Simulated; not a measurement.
Molecular dynamics of ClHISi

input.yaml

```yaml
crystal:
  periodic: [false, false, false]
  atoms:
    - { symbol: Cl, position_ang: [-1.84298, -0.61098, -0.150227] }
    - { symbol: Si, position_ang: [0.07711, 0.050981, -0.53503] }
    - { symbol: I, position_ang: [1.711942, -1.02473, 0.929958] }
    - { symbol: H, position_ang: [0.109428, 1.524529, -0.2651] }
magnetization:
  spin_polarized: true
  initial_magnetization: 1
basis:
  gaussian: { orbitals: def2-SVP }
hamiltonian:
  xc: pbe0
md:
  timestep: 0.5
  n_steps: 84
  ensemble: nve
  temperature: 2000.0
  initial_velocities: maxwell_boltzmann
  seed: 875110
```

Run as:

```bash
$ dft run input.yaml --threads 1 --pin off --max-ram 2048MiB --backend cpu --events-out ev --progress --plain --runs-dir out
```

It starts from a relaxed structure.

Output, in part (one step line in 3, the closing report, with atoms numbered from 0):

```
md step     0: t =     0.00 fs  T =  2000.0 K  F+E_penalty+E_count = -28504.91240636 eV  E_kin = 0.517040 eV  conserved = -28504.39536637 eV  (28 SCF iters)
md step     3: t =     1.50 fs  T =  1810.7 K  F+E_penalty+E_count = -28504.86292552 eV  E_kin = 0.468105 eV  conserved = -28504.39482011 eV  (33 SCF iters)
md step     6: t =     3.00 fs  T =  1451.6 K  F+E_penalty+E_count = -28504.76953452 eV  E_kin = 0.375262 eV  conserved = -28504.39427209 eV  (29 SCF iters)
md step     9: t =     4.50 fs  T =  1205.1 K  F+E_penalty+E_count = -28504.70560105 eV  E_kin = 0.311540 eV  conserved = -28504.39406118 eV  (28 SCF iters)
md step    12: t =     6.00 fs  T =  1188.9 K  F+E_penalty+E_count = -28504.70154149 eV  E_kin = 0.307345 eV  conserved = -28504.39419674 eV  (27 SCF iters)
md step    15: t =     7.50 fs  T =  1326.4 K  F+E_penalty+E_count = -28504.73759446 eV  E_kin = 0.342896 eV  conserved = -28504.39469858 eV  (35 SCF iters)
md step    18: t =     9.00 fs  T =  1357.9 K  F+E_penalty+E_count = -28504.74635836 eV  E_kin = 0.351044 eV  conserved = -28504.39531444 eV  (29 SCF iters)
md step    21: t =    10.50 fs  T =  1029.6 K  F+E_penalty+E_count = -28504.66113367 eV  E_kin = 0.266169 eV  conserved = -28504.39496502 eV  (33 SCF iters)
md step    24: t =    12.00 fs  T =   588.0 K  F+E_penalty+E_count = -28504.54565544 eV  E_kin = 0.152015 eV  conserved = -28504.39364088 eV  (27 SCF iters)
md step    27: t =    13.50 fs  T =   620.9 K  F+E_penalty+E_count = -28504.55460710 eV  E_kin = 0.160503 eV  conserved = -28504.39410418 eV  (27 SCF iters)
md step    30: t =    15.00 fs  T =   936.7 K  F+E_penalty+E_count = -28504.63739114 eV  E_kin = 0.242156 eV  conserved = -28504.39523557 eV  (34 SCF iters)
md step    33: t =    16.50 fs  T =   986.6 K  F+E_penalty+E_count = -28504.65006916 eV  E_kin = 0.255061 eV  conserved = -28504.39500850 eV  (34 SCF iters)
md step    36: t =    18.00 fs  T =   793.8 K  F+E_penalty+E_count = -28504.59958899 eV  E_kin = 0.205221 eV  conserved = -28504.39436768 eV  (33 SCF iters)
md step    39: t =    19.50 fs  T =   656.4 K  F+E_penalty+E_count = -28504.56372128 eV  E_kin = 0.169689 eV  conserved = -28504.39403217 eV  (28 SCF iters)
md step    42: t =    21.00 fs  T =   755.2 K  F+E_penalty+E_count = -28504.58930052 eV  E_kin = 0.195242 eV  conserved = -28504.39405839 eV  (27 SCF iters)
md step    45: t =    22.50 fs  T =  1076.1 K  F+E_penalty+E_count = -28504.67263605 eV  E_kin = 0.278205 eV  conserved = -28504.39443077 eV  (27 SCF iters)
md step    48: t =    24.00 fs  T =  1418.0 K  F+E_penalty+E_count = -28504.76164158 eV  E_kin = 0.366591 eV  conserved = -28504.39505019 eV  (35 SCF iters)
md step    51: t =    25.50 fs  T =  1486.8 K  F+E_penalty+E_count = -28504.77957471 eV  E_kin = 0.384355 eV  conserved = -28504.39521930 eV  (33 SCF iters)
md step    54: t =    27.00 fs  T =  1259.5 K  F+E_penalty+E_count = -28504.71981171 eV  E_kin = 0.325594 eV  conserved = -28504.39421733 eV  (33 SCF iters)
md step    57: t =    28.50 fs  T =  1200.4 K  F+E_penalty+E_count = -28504.70420946 eV  E_kin = 0.310325 eV  conserved = -28504.39388442 eV  (30 SCF iters)
md step    60: t =    30.00 fs  T =  1445.7 K  F+E_penalty+E_count = -28504.76874320 eV  E_kin = 0.373749 eV  conserved = -28504.39499373 eV  (33 SCF iters)
md step    63: t =    31.50 fs  T =  1512.8 K  F+E_penalty+E_count = -28504.78631781 eV  E_kin = 0.391083 eV  conserved = -28504.39523522 eV  (33 SCF iters)
md step    66: t =    33.00 fs  T =  1234.9 K  F+E_penalty+E_count = -28504.71388423 eV  E_kin = 0.319239 eV  conserved = -28504.39464569 eV  (33 SCF iters)
md step    69: t =    34.50 fs  T =   870.1 K  F+E_penalty+E_count = -28504.61909077 eV  E_kin = 0.224934 eV  conserved = -28504.39415655 eV  (28 SCF iters)
md step    72: t =    36.00 fs  T =   674.3 K  F+E_penalty+E_count = -28504.56832693 eV  E_kin = 0.174314 eV  conserved = -28504.39401302 eV  (28 SCF iters)
md step    75: t =    37.50 fs  T =   727.4 K  F+E_penalty+E_count = -28504.58228008 eV  E_kin = 0.188059 eV  conserved = -28504.39422097 eV  (28 SCF iters)
md step    78: t =    39.00 fs  T =   913.9 K  F+E_penalty+E_count = -28504.63105502 eV  E_kin = 0.236272 eV  conserved = -28504.39478310 eV  (35 SCF iters)
md step    81: t =    40.50 fs  T =   950.4 K  F+E_penalty+E_count = -28504.64101259 eV  E_kin = 0.245693 eV  conserved = -28504.39531993 eV  (35 SCF iters)
md step    84: t =    42.00 fs  T =   633.8 K  F+E_penalty+E_count = -28504.55856996 eV  E_kin = 0.163843 eV  conserved = -28504.39472723 eV  (30 SCF iters)
Total energy: -28504.55859011 eV, -1047.5232071027 hartree
Atom 0 at    -2.069236    -0.555019    -0.240538 Å, force     1.738916     0.187557    -0.288193 eV/Å
Atom 1 at     0.039206     0.015289    -0.534335 Å, force    -1.198406    -1.883664     0.498057 eV/Å
Atom 2 at     1.784013    -1.030571     0.952180 Å, force    -0.543611    -0.023426    -0.519235 eV/Å
Atom 3 at     0.049145     1.286237     0.093929 Å, force     0.003101     1.719533     0.309371 eV/Å
Dipole moment:     0.190725     0.197715    -0.158951 e Å
```

The run went to its last step. The conserved energy stayed within 0.46 meV per atom of its start (net change 0.16 meV per atom), so the integration is sound. A run of 0.042 ps of so small a system gives no equilibrium averages.

The same pairs are bonded in the first frame and the last. Pairs count as bonded within 1.25 times the sum of covalent radii (0.12 Å more for H–H).

Last frame:

```xyz
4
Properties=species:S:1:pos:R:3
Cl -2.069 -0.555 -0.240
Si 0.039 0.015 -0.534
I 1.784 -1.031 0.952
H 0.049 1.286 0.094
```

Time of the run: 6.6 min on 1 thread of AMD EPYC 7R43 64-Core Processor (Zen 3) (shared host), peak memory 0.2 GiB.
